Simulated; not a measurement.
A set of 12 reactions (ligand exchange), with CCSD(T)/CBS values in kJ/mol:

```csv
reaction,ΔE
`SB[SiH2][SbH2]` + `[AlH2][SH]` → `[AlH2][S]BS` + `[SiH3][SbH2]`,-57.4
`[F][GeH2][CH2][GaH2]` + `[OH][GeH3]` → `[F][GeH2][O][GeH3]` + `[CH3][GaH2]`,-23.0
`COB(S)S` + NH₃ → `COB(N)S` + H₂S,-26.4
`Cl[Si](Cl)(Cl)[SnH2][Si](Cl)(Cl)Cl` + HCl → `[Cl][SnH2][Si](Cl)(Cl)Cl` + `Cl[SiH](Cl)Cl`,-55.8
`[CH3][Ge]([F])([Cl])[C]#N` + H–F → `[CH3][Ge]([F])([F])[Cl]` + `C#N`,-56.0
`CC(C)(C)[O][Hf]([F])([F])[F]` + CH₃SH → `C[S][Hf]([F])([F])[F]` + `CC(C)(C)O`,65.0
`N[SiH2][SiH](N)O` + `N[SiH2]N` → `N[SiH2]N[SiH](N)O` + `N[SiH3]`,-103.4
`[OH][Al]([GaH2])[CH2]F` + H₂Se → `[GaH2][SeH]` + `[OH][AlH][CH2]F`,-93.7
`[OH][GaH][S][SiH3]` + H₂Te → `[SiH3][TeH]` + `[OH][GaH][SH]`,3.2
`CC(C)(C)[CH2][Hf]([F])([F])[F]` + CH₃NH₂ → `C[NH][Hf]([F])([F])[F]` + `CC(C)(C)C`,-110.0
`CCN(C)[SiH3]` + `NC(O)(O)F` → `NC(O)(F)O[SiH3]` + `CCNC`,-40.1
`N[SiH](Cl)[AlH][OH]` + CH₃OH → `CO[SiH](N)Cl` + `[OH][AlH2]`,-112.4
```

Program: an electronic-structure code. Geometries: PBE0-D4/def2-TZVP. ΔE: electronic, gas phase. CCSD(T)/CBS is the MP2 limit (def2-TZVPP, def2-QZVPP) plus CCSD(T) − MP2 in def2-TZVPP, frozen cores. This one scheme is used for every species. DFT in def2-TZVPP. B3LYP here is the variant with VWN-RPA as its local correlation; programs differ in this. Elements past krypton have def2 core potentials. For Ga, Ge, Hf, Sb, Se, Sn, Te outer-core shells are correlated without core-valence functions, which leaves a few kJ/mol of doubt a bond. Scalar relativity is left out up to krypton. One conformer a species, not always the lowest. Close contacts that the SMILES don't draw, and that count in the energies: Ga···F 2.25 Å in `[F][GeH2][CH2][GaH2]`; H···Hf 2.70 Å in `C[S][Hf]([F])([F])[F]`.

(1) Give the mean, mean absolute and largest difference (level minus CCSD(T)/CBS, kJ/mol) for: PBE-D4, r2SCAN-D4, B3LYP-D4, ωB97X-V, r2SCAN, PBE0, B3LYP, MP2/def2-TZVPP, CCSD/def2-TZVPP, HF/def2-QZVPP, SCS-MP2/def2-QZVPP, HF/CBS(def2), MP2/CBS(def2), CCSD/CBS(def2). (Best estimate.)

The largest T1 diagnostic in the set is 0.016, for `C[S][Hf]([F])([F])[F]` (customary mark 0.02).

CCSD(T)/CBS is a level of theory with its own doubt, and the functionals carry their triple-zeta basis error, so these figures describe this set and don't rank the functionals.

## Answers

(1) Computed: 
| level | mean | mean absolute | largest |
| --- | --- | --- | --- |
| PBE-D4 | 5.8 | 8.1 | 24.5 |
| r2SCAN-D4 | -1.8 | 2.6 | -10.7 |
| B3LYP-D4 | -0.9 | 3.8 | -8.3 |
| ωB97X-V | -1.5 | 3.3 | -9.1 |
| r2SCAN | -2.6 | 3.4 | -11.8 |
| PBE0 | 1.1 | 5.6 | 17.3 |
| B3LYP | -4.5 | 7.6 | -16.7 |
| MP2/def2-TZVPP | -1.7 | 4.7 | -9.9 |
| CCSD/def2-TZVPP | -1.3 | 3.2 | 6.5 |
| HF/def2-QZVPP | -14.6 | 17.0 | -43.9 |
| SCS-MP2/def2-QZVPP | -3.9 | 5.0 | -9.7 |
| HF/CBS(def2) | -14.8 | 17.1 | -44.3 |
| MP2/CBS(def2) | -1.9 | 3.9 | -9.7 |
| CCSD/CBS(def2) | -1.5 | 2.3 | -5.3 |

Wall times of runs on species here (2 to 20 atoms): PBE-D4/def2-TZVPP single point (48 runs), 0.2 to 15 s each on 2 to 4 threads, plus one NVIDIA H100 GPU for 6 of the runs; B3LYP-D4/def2-TZVPP single point (48 runs), 0.25 to 40 s each on 2 to 4 threads, plus one NVIDIA H100 GPU for 6 of the runs; wB97X-V/def2-TZVPP single point (48 runs), 0.4 to 14 s each on 2 to 4 threads, plus one NVIDIA H100 GPU for 6 of the runs; CCSD(T)/def2-QZVPP single point (17 runs), 0.75 s to 2.9 min each on 2 to 4 threads, plus one NVIDIA H100 GPU for 4 of the runs; MP2/def2-QZVPP single point (31 runs), 4.6 to 60 s each on 2 to 4 threads, plus one NVIDIA H100 GPU for 6 of the runs; PBE0-D4/def2-TZVP vibrational analysis (38 runs), 1.2 s to 5 min each on 2 to 4 threads, plus one NVIDIA H100 GPU for one of the runs. They ran on various AMD EPYC, Arm Neoverse and Intel Xeon processors (where recorded). Some hosts and some GPUs were shared, and the program was a development build.
